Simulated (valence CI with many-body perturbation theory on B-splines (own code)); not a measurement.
## Db CI: electric-dipole lines

Level of theory: relativistic CI+MBPT: three valence electrons over a frozen Dirac-Fock core [He], radial functions for each j: 11 s, 11 p, 9 d, 7 f, 5 g, 2 h, 1 i, with the one-electron correlation potential Σ1 (screened to all orders), the two-electron term Σ2, the three-electron term Σ3, Breit, model QED; selected single and double excitations, second order for the rest (own B-spline code, finite nucleus).

The last digits are not significant, and no measured levels were compared; by estimate large intervals hold to a few tenths of a per cent, small ones and those within an open d or f shell to about a per cent.

Lines 201 to 250 of 270 in falling wavelength, among levels below 2650.9 Ry, chosen from the strongest by gf and those to the six lowest levels. Wavelengths and rates use the calculated energies. Electric multipoles are in the length gauge, E1 and E2 with the static RPA response of the core. Weak lines are less certain than strong ones. Lines between different terms over intervals too small for the method are left out, as are lines whose strength nearly cancels. The highest levels of a list are the least certain.

Levels are named by their leading jj configuration (3d3/2^4 stands for four electrons in 3d with j = 3/2), which in mixed levels can hold well under half, so a name can repeat and another be missing. Letters in brackets count levels of one name in rising energy.

```
λ vac (Å)                          Upper                       Lower   A (s⁻¹)  S (a.u.)
   0.4744      (2p1/2 2p3/2 3p1/2) J=1/2  (2s 2p1/2 2p3/2) J=3/2 [b]  5.19e+14  5.47e-05
   0.4743      (2p1/2 2p3/2 3p1/2) J=5/2  (2s 2p1/2 2p3/2) J=3/2 [b]  1.92e+15  6.07e-04
   0.4739            (2s 2p1/2 4s) J=3/2  (2s 2p1/2 2p3/2) J=3/2 [b]  5.13e+13  1.08e-05
   0.4739         (2s 2p1/2 3p1/2) J=3/2          (2s^2 2p1/2) J=1/2  2.73e+15  5.74e-04
   0.4736        (2s 2p1/2 4s) J=1/2 [b]  (2s 2p1/2 2p3/2) J=3/2 [b]  2.25e+14  2.35e-05
   0.4733          (2p1/2^2 3p1/2) J=1/2          (2s 2p1/2^2) J=1/2  4.16e+15  4.35e-04
   0.4731         (2s 2p3/2 3p1/2) J=5/2          (2s^2 2p3/2) J=3/2  2.61e+15  8.20e-04
   0.4730     (2s 2p3/2 3p1/2) J=3/2 [a]          (2s^2 2p3/2) J=3/2  1.04e+15  2.16e-04
   0.4724  (2p1/2 2p3/2 3p1/2) J=3/2 [b]  (2s 2p1/2 2p3/2) J=3/2 [b]  1.03e+15  2.15e-04
   0.4721  (2p1/2 2p3/2 3p1/2) J=3/2 [a]      (2s 2p1/2 2p3/2) J=5/2  1.36e+15  2.83e-04
   0.4720     (2s 2p1/2 3p1/2) J=1/2 [b]          (2s^2 2p1/2) J=1/2  1.64e+15  1.71e-04
   0.4719      (2p1/2 2p3/2 3p1/2) J=5/2      (2s 2p1/2 2p3/2) J=5/2  1.89e+15  5.88e-04
   0.4716        (2s 2p1/2 4s) J=1/2 [a]  (2s 2p1/2 2p3/2) J=3/2 [a]  2.71e+15  2.81e-04
   0.4715            (2s 2p1/2 4s) J=3/2      (2s 2p1/2 2p3/2) J=5/2  2.37e+14  4.91e-05
   0.4714  (2p1/2 2p3/2 3p1/2) J=3/2 [a]  (2s 2p1/2 2p3/2) J=3/2 [a]  1.83e+15  3.78e-04
   0.4712      (2p1/2 2p3/2 3p1/2) J=1/2  (2s 2p1/2 2p3/2) J=3/2 [a]  1.01e+15  1.04e-04
   0.4712      (2p1/2 2p3/2 3p1/2) J=5/2  (2s 2p1/2 2p3/2) J=3/2 [a]  2.76e+14  8.56e-05
   0.4711                (2s^2 4s) J=1/2          (2s^2 2p3/2) J=3/2  1.58e+15  1.63e-04
   0.4708            (2s 2p1/2 4s) J=3/2  (2s 2p1/2 2p3/2) J=3/2 [a]  4.51e+13  9.28e-06
   0.4704     (2s 2p3/2 3p1/2) J=3/2 [b]          (2s^2 2p3/2) J=3/2  1.60e+15  3.29e-04
   0.4703         (2s 2p3/2 3p1/2) J=1/2          (2s^2 2p3/2) J=3/2  1.57e+15  1.61e-04
   0.4700  (2p1/2 2p3/2 3p1/2) J=3/2 [b]      (2s 2p1/2 2p3/2) J=5/2  2.04e+15  4.19e-04
   0.4693  (2p1/2 2p3/2 3p1/2) J=3/2 [b]  (2s 2p1/2 2p3/2) J=3/2 [a]  2.96e+14  6.04e-05
   0.4560     (2s 2p1/2 4d3/2) J=3/2 [a]  (2s 2p1/2 2p3/2) J=3/2 [b]  1.16e+14  2.17e-05
   0.4554         (2s 2p1/2 4d3/2) J=5/2  (2s 2p1/2 2p3/2) J=3/2 [b]  3.38e+13  9.46e-06
   0.4552     (2s 2p1/2 4d3/2) J=3/2 [b]  (2s 2p1/2 2p3/2) J=3/2 [b]  9.62e+13  1.79e-05
   0.4552         (2s 2p1/2 4d3/2) J=1/2  (2s 2p1/2 2p3/2) J=3/2 [b]  9.79e+13  9.11e-06
   0.4531         (2s 2p1/2 4d3/2) J=5/2      (2s 2p1/2 2p3/2) J=5/2  2.86e+14  7.88e-05
   0.4531     (2s 2p1/2 4d3/2) J=3/2 [a]  (2s 2p1/2 2p3/2) J=3/2 [a]  2.10e+14  3.85e-05
   0.4530     (2s 2p1/2 4d3/2) J=3/2 [b]      (2s 2p1/2 2p3/2) J=5/2  7.41e+13  1.36e-05
   0.4525             (2s^2 4d3/2) J=3/2          (2s^2 2p3/2) J=3/2  3.30e+14  6.03e-05
   0.4525         (2s 2p1/2 4d3/2) J=5/2  (2s 2p1/2 2p3/2) J=3/2 [a]  1.68e+13  4.61e-06
   0.4524     (2s 2p1/2 4d3/2) J=3/2 [b]  (2s 2p1/2 2p3/2) J=3/2 [a]  9.23e+13  1.69e-05
   0.4523         (2s 2p1/2 4d3/2) J=1/2  (2s 2p1/2 2p3/2) J=3/2 [a]  4.37e+13  3.99e-06
   0.4522     (2s 2p1/2 4d5/2) J=5/2 [a]  (2s 2p1/2 2p3/2) J=3/2 [b]  4.22e+14  1.16e-04
   0.4515         (2s 2p1/2 4d5/2) J=3/2      (2s 2p1/2 2p3/2) J=1/2  1.65e+15  3.00e-04
   0.4515     (2s 2p1/2 4d5/2) J=5/2 [b]  (2s 2p1/2 2p3/2) J=3/2 [b]  1.45e+15  3.95e-04
   0.4515         (2s 2p1/2 4d5/2) J=3/2  (2s 2p1/2 2p3/2) J=3/2 [b]  3.92e+14  7.12e-05
   0.4494         (2s 2p1/2 4d5/2) J=7/2      (2s 2p1/2 2p3/2) J=5/2  2.07e+15  7.42e-04
   0.4494     (2s 2p1/2 4d5/2) J=5/2 [a]  (2s 2p1/2 2p3/2) J=3/2 [a]  1.72e+15  4.63e-04
   0.4493     (2s 2p1/2 4d5/2) J=5/2 [b]      (2s 2p1/2 2p3/2) J=5/2  3.37e+14  9.05e-05
   0.4493         (2s 2p1/2 4d5/2) J=3/2      (2s 2p1/2 2p3/2) J=5/2  2.16e+13  3.88e-06
   0.4489             (2s^2 4d5/2) J=5/2          (2s^2 2p3/2) J=3/2  2.24e+15  6.00e-04
   0.4487     (2s 2p1/2 4d5/2) J=5/2 [b]  (2s 2p1/2 2p3/2) J=3/2 [a]  3.62e+14  9.69e-05
   0.4486         (2s 2p1/2 4d5/2) J=3/2  (2s 2p1/2 2p3/2) J=3/2 [a]  1.33e+14  2.37e-05
   0.4475             (2s^2 3p3/2) J=3/2          (2s 2p1/2^2) J=1/2  2.41e+13  4.26e-06
   0.4473         (2s 2p1/2 4p3/2) J=5/2          (2s^2 2p3/2) J=3/2  1.24e+13  3.30e-06
   0.4413     (2s 2p1/2 3d3/2) J=3/2 [a]          (2s 2p1/2^2) J=1/2  1.25e+15  2.13e-04
   0.4404     (2s 2p1/2 3d3/2) J=3/2 [b]          (2s 2p1/2^2) J=1/2  8.45e+15  1.42e-03
   0.4403         (2s 2p1/2 3d3/2) J=1/2          (2s 2p1/2^2) J=1/2  9.37e+15  7.90e-04
```

Cost: the run behind this needed 1.7 min on one thread of Arm Neoverse V1. The host was shared with other jobs, which can slow a run.
